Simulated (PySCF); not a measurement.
Here is a job for PySCF.
```python
from pyscf import gto, scf, dft

mol = gto.Mole()
mol.atom = '''
    Cl   -0.000000   -0.000000   -0.463141
    O     0.000000    0.000000    0.984174
'''
mol.basis = '6-311g**'
mol.charge = 1
mol.spin = 2
mol.verbose = 4
mol.build()

mf = dft.UKS(mol)
mf.xc = 'pbe0'
mf.kernel()
mf.analyze()
```

Question: What does this run give for the number of basis functions, <S^2>, nuclear repulsion energy, total energy?

Answer: 
- number of basis functions = 44
- <S^2> = 2.008
- nuclear repulsion energy = 49.7253 Eh
- total energy = -534.690905 Ha

These values belong to the state on which the SCF converged, which isn't shown to be the lowest.
